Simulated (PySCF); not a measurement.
**Correlation energy of Ti⁺ (titanium, charge +1)**

[Ar] 3d3, high-spin 4F determinant (an excited configuration). All numbers are calculated (PySCF 2.14, the non-relativistic Hamiltonian (point nucleus), in def2-TZVPPD (6s6p4d2f1g, 67 functions)). Frozen: [Ar]; 3 electrons correlated.

| level | correlation energy (mhartree) |
| --- | --- |
| CCSD | -24.81 |
| (T) | -0.25 |
| CCSD(T) | -25.06 |

Diagnostics: T1 = 0.0096, D1 = 0.0136, largest double amplitude 0.032.

Cost of the coupled-cluster step: roughly 1.7 core-seconds, for 3 correlated electrons.
